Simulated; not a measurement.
Si₄C. Total charge 0; singlet. Geometry B3LYP-D4/def2-SVP.

```csv
atom,x (Å),y (Å),z (Å)
Si1,-0.354,-1.501,-3.559
Si2,0.328,1.526,3.551
Si3,0.158,0.654,1.559
Si4,-0.141,-0.671,-1.554
C5,0.009,-0.009,0.003
```

B3LYP takes the VWN-RPA correlation. Another isomer (singlet) lies 4.48 eV lower at PBE0-D4/def2-TZVP; other spin states weren't run for this one.

Q: Estimate the orbital energies around the gap (eV) with HF/def2-TZVP, PBE-D4/def2-TZVP, r2SCAN-D4/def2-TZVP, B3LYP-D4/def2-TZVP, PBE0-D4/def2-TZVP.

A: 
| orbital | HF/def2-TZVP | PBE-D4/def2-TZVP | r2SCAN-D4/def2-TZVP | B3LYP-D4/def2-TZVP | PBE0-D4/def2-TZVP |
| --- | --- | --- | --- | --- | --- |
| HOMO−5 | -10.89 | -7.55 | -7.77 | -8.41 | -8.64 |
| HOMO−4 | -10.16 | -6.91 | -7.20 | -7.69 | -7.94 |
| HOMO−3 | -9.90 | -6.91 | -7.20 | -7.63 | -7.94 |
| HOMO−2 | -9.90 | -6.85 | -7.07 | -7.63 | -7.91 |
| HOMO−1 | -7.32 | -5.32 | -5.48 | -5.61 | -5.81 |
| HOMO | -7.32 | -5.32 | -5.48 | -5.61 | -5.81 |
| LUMO | -1.22 | -4.63 | -4.73 | -4.28 | -4.29 |
| LUMO+1 | -1.22 | -4.63 | -4.72 | -4.28 | -4.29 |
| LUMO+2 | 1.50 | -2.27 | -2.16 | -1.63 | -1.54 |
| LUMO+3 | 1.50 | -2.27 | -2.16 | -1.63 | -1.54 |
| LUMO+4 | 2.14 | -2.03 | -1.85 | -1.36 | -1.22 |
| LUMO+5 | 3.15 | -0.90 | -0.63 | -0.24 | -0.04 |

Time and hardware: 5 timed runs behind this (inputs of 5 atoms) needed 1.7 to 5.5 s of wall time each (median 3.2 s), on 4 threads of Arm Neoverse V1. Of these: PBE-D4/def2-TZVP single point, 1.7 s; B3LYP-D4/def2-TZVP single point, 2.2 s; r2SCAN-D4/def2-TZVP single point, 3.2 s; PBE0-D4/def2-TZVP single point, 3.4 s. Each time covers all that its run computed. The hosts were shared, and the program was a development build.
